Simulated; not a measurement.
Reactions of GaH3O2Se (`[OH][Ga]([OH])[SeH]`).

Program: an electronic-structure code. Geometries: PBE0-D4/def2-TZVP. ΔE: electronic, gas phase. CCSD(T)/CBS is the MP2 limit (def2-TZVPP, def2-QZVPP) plus CCSD(T) − MP2 in def2-TZVPP, frozen cores. This one scheme is used for every species. DFT in def2-TZVPP. For Ga, Se outer-core shells are correlated without core-valence functions, which leaves a few kJ/mol of doubt a bond. Scalar relativity is left out up to krypton. Each species was taken in one conformer, which may not be the lowest.

```tsv
reaction	HF/CBS(def2) (kcal/mol)	ωB97X-V (kcal/mol)	PBE0-D4 (kcal/mol)	r2SCAN-D4 (kcal/mol)
`[OH][Ga]([OH])[SeH]` + H–F → `[OH][Ga]([OH])[F]` + H₂Se	0.9	3.4	7.0	4.7
`[OH][Ga]([OH])[SeH]` + `O[SiH3]` → `[OH][Ga]([OH])[O][SiH3]` + H₂Se	4.6	6.9	9.5	8.3
`[OH][Ga]([OH])[SeH]` + `[CH3][AlH][OH]` → `[CH3][Al]([OH])[SeH]` + `[OH][GaH][OH]`	-6.2	-6.8	-7.0	-7.5
`[OH][Ga]([OH])[SeH]` + PH₃ → `P[SeH]` + `[OH][GaH][OH]`	20.5	19.1	18.9	19.2
`[OH][Ga]([OH])[SeH]` + `CC[SiH3]` → `CC[SiH2][SeH]` + `[OH][GaH][OH]`	9.5	6.9	6.8	7.1
`[OH][Ga]([OH])[SeH]` + `O=CC[SiH3]` → `O=CC([SiH3])[SeH]` + `[OH][GaH][OH]`	39.2	33.0	32.8	32.7
`[OH][Ga]([OH])[SeH]` + `[F][AlH2]` → `[F][AlH][SeH]` + `[OH][GaH][OH]`	-5.8	-6.5	-6.8	-7.4
`[OH][Ga]([OH])[SeH]` + H₂S → `[OH][Ga]([OH])[SH]` + H₂Se	3.1	2.7	3.0	2.8
`[OH][Ga]([OH])[SeH]` + `O[SiH2][SiH3]` → `O[SiH]([SiH3])[SeH]` + `[OH][GaH][OH]`	8.3	4.9	4.4	4.5
`[OH][Ga]([OH])[SeH]` + `CC(C)C(C)O` → `C[CH](C)[Ga]([OH])[OH]` + `CC(O)[SeH]`	37.7	33.6	33.2	33.6
```

Problem. Give the CCSD(T)/CBS values in the same order. (Estimate.)

Solution. Computed: 6.9, 7.6, -7.2, 19.7, 7.0, 32.8, -6.7, 3.2, 4.8, 32.3 kcal/mol.

Largest T1 diagnostic: 0.015, for `[OH][GaH][OH]`.

Wall times of runs on species here (2 to 18 atoms): PBE0-D4/def2-TZVPP single point (24 runs), 0.15 to 5.5 s each on 2 to 4 threads, plus one NVIDIA H100 GPU for 2 of the runs; PBE0-D4/def2-TZVP vibrational analysis (16 runs), 1.2 s to 2.8 min each on 2 to 4 threads, plus one NVIDIA H100 GPU for one of the runs. They ran on various AMD EPYC, Arm Neoverse and Intel Xeon processors (where recorded). Some hosts and some GPUs were shared, and the program was a development build.
